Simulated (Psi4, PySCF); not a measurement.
Here is a job for Psi4.
```
memory 2 GB

molecule {
1 3
Cl   -0.00000000   -0.00000000   -0.46314092
O     0.00000000    0.00000000    0.98417445
}

set {
  basis 6-31g**
  reference uhf
  freeze_core true
  mp2_type conv
  scf_type pk
  puream true
  d_convergence 1e-8
}

energy('mp2')
print_variables()
```

Question: Give the equivalent PySCF input.

Answer: Several could match; the one computed here: 
```python
from pyscf import gto, scf, mp

mol = gto.M(
    atom='''
Cl   -0.00000000   -0.00000000   -0.46314092
O     0.00000000    0.00000000    0.98417445
''',
    basis='6-31g**',
    charge=1,
    spin=2,
    verbose=4,
)

mf = scf.UHF(mol)
mf.kernel()

pt = mp.MP2(mf, frozen=6)
pt.kernel()
print('E(MP2) = %.10f' % pt.e_tot)
```

Both were run: Psi4 gave -534.119553 Eh and PySCF -534.119553 Eh, 0.000 mEh apart.
